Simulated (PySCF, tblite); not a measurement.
Isomers of C5H12O3Si. Level: GFN2-xTB in tblite, geometry and Hessian alike; calculated harmonic values, unscaled, isolated species. Against measured fundamentals such values can be off by several per cent, at times by over 20. Modes of hydrogen on silicon can be 10 to 20 % off. One conformer each.

Electronic energies: PBE0/pcSseg-1 single points on the GFN2-xTB geometries (PySCF, gas phase).

```json
{"SMILES": "CO[SiH2]C(=O)OC(C)C", "electronic energy, lowest = 0 (kJ/mol)": "187.5"}
{"SMILES": "C=C(O[SiH2]O)OC(C)C", "electronic energy, lowest = 0 (kJ/mol)": "147.0"}
{"SMILES": "CC(=O)OC(C)(C)[SiH2]O", "electronic energy, lowest = 0 (kJ/mol)": "106.1"}
{"SMILES": "CO[Si@@H]1O[C@@H](C)[C@@H](C)O1", "electronic energy, lowest = 0 (kJ/mol)": "4.5"}
{"SMILES": "CO[Si@H]1O[C@@H](C)[C@@H](C)O1", "electronic energy, lowest = 0 (kJ/mol)": "2.5"}
{"SMILES": "CCOC[C@H]1OC[SiH2]O1", "electronic energy, lowest = 0 (kJ/mol)": "274.9"}
{"SMILES": "CCOC(=O)[C@H](C)O[SiH3]", "electronic energy, lowest = 0 (kJ/mol)": "187.2"}
{"SMILES": "CCO[SiH]1OCCCO1", "electronic energy, lowest = 0 (kJ/mol)": "0.0"}
{"SMILES": "C[C@@H]1OCO[SiH2][C@H](C)O1", "electronic energy, lowest = 0 (kJ/mol)": "224.3"}
```

**Question.** How do GFN2-xTB zero-point energies change the relative energies?

**Answer.** 
```
                         SMILES  ZPE (kJ/mol)  of it from modes above 1550 cm⁻¹  electronic (kJ/mol)  with ZPE, lowest = 0 (kJ/mol)  lowest mode (cm⁻¹)  rings
                CCO[SiH]1OCCCO1         448.5                             208.6                  0.0                            0.0                  23      1
 CO[Si@H]1O[C@@H](C)[C@@H](C)O1         446.0                             211.1                  2.5                            0.0                  56      1
CO[Si@@H]1O[C@@H](C)[C@@H](C)O1         446.1                             211.2                  4.5                            2.1                  54      1
          CC(=O)OC(C)(C)[SiH2]O         429.8                             222.8                106.1                           87.5                  37      0
            C=C(O[SiH2]O)OC(C)C         429.3                             224.4                147.0                          127.9                  40      0
        CCOC(=O)[C@H](C)O[SiH3]         426.2                             213.1                187.2                          165.0                   7      0
            CO[SiH2]C(=O)OC(C)C         429.5                             217.8                187.5                          168.6                  17      0
    C[C@@H]1OCO[SiH2][C@H](C)O1         436.1                             204.7                224.3                          211.9                  54      1
           CCOC[C@H]1OC[SiH2]O1         436.4                             203.8                274.9                          262.8                  51      1
```

The zero-point energies span 22.3 kJ/mol, from `CCOC(=O)[C@H](C)O[SiH3]` to `CCO[SiH]1OCCCO1`. The order is unchanged, ties at the printed digit aside.

**Question.** And how do the electronic energies of GFN2-xTB itself compare?

**Answer.** `CCO[SiH]1OCCCO1` 0.0; `CO[Si@H]1O[C@@H](C)[C@@H](C)O1` 2.2; `CO[Si@@H]1O[C@@H](C)[C@@H](C)O1` 3.1; `CC(=O)OC(C)(C)[SiH2]O` 203.3; `C=C(O[SiH2]O)OC(C)C` 147.5; `CCOC(=O)[C@H](C)O[SiH3]` 210.5; `CO[SiH2]C(=O)OC(C)C` 269.2; `C[C@@H]1OCO[SiH2][C@H](C)O1` 250.4; `CCOC[C@H]1OC[SiH2]O1` 285.3 kJ/mol, lowest = 0. Against the energies above, taken from the same isomer `CCO[SiH]1OCCCO1`, the largest difference is 97.2 kJ/mol.

**Question.** What do entropy and thermal enthalpy add at 298.15 K and 1 bar (rigid rotor, harmonic oscillator, one conformer each)?

**Answer.** 
```json
{"SMILES": "CO[Si@H]1O[C@@H](C)[C@@H](C)O1", "point group": "C1", "symmetry number": "1", "S (J/(mol K))": "433.5", "H − H(0) (kJ/mol)": "31.67", "ZPE + H − H(0) − TS (kJ/mol)": "348.4"}
{"SMILES": "CO[Si@@H]1O[C@@H](C)[C@@H](C)O1", "point group": "C1", "symmetry number": "1", "S (J/(mol K))": "432.9", "H − H(0) (kJ/mol)": "31.62", "ZPE + H − H(0) − TS (kJ/mol)": "348.7"}
{"SMILES": "CC(=O)OC(C)(C)[SiH2]O", "point group": "C1", "symmetry number": "1", "S (J/(mol K))": "453.3", "H − H(0) (kJ/mol)": "34.74", "ZPE + H − H(0) − TS (kJ/mol)": "329.4"}
{"SMILES": "C=C(O[SiH2]O)OC(C)C", "point group": "C1", "symmetry number": "1", "S (J/(mol K))": "458.7", "H − H(0) (kJ/mol)": "34.81", "ZPE + H − H(0) − TS (kJ/mol)": "327.4"}
{"SMILES": "C[C@@H]1OCO[SiH2][C@H](C)O1", "point group": "C1", "symmetry number": "1", "S (J/(mol K))": "417.7", "H − H(0) (kJ/mol)": "30.50", "ZPE + H − H(0) − TS (kJ/mol)": "342.1"}
{"SMILES": "CCOC[C@H]1OC[SiH2]O1", "point group": "C1", "symmetry number": "1", "S (J/(mol K))": "425.5", "H − H(0) (kJ/mol)": "30.38", "ZPE + H − H(0) − TS (kJ/mol)": "340.0"}
```

Not tabulated: `CCO[SiH]1OCCCO1` (lowest mode only 23 cm⁻¹); `CCOC(=O)[C@H](C)O[SiH3]` (lowest mode only 6 cm⁻¹); `CO[SiH2]C(=O)OC(C)C` (lowest mode only 17 cm⁻¹).

Wall-clock times with 21 atoms in the input: PBE0/pcSseg-1 NMR shielding in PySCF (9 runs), 35 s to 1.8 min each. They ran on one thread of various Arm Neoverse and Intel Xeon processors. The hosts were shared, so the times are rough.
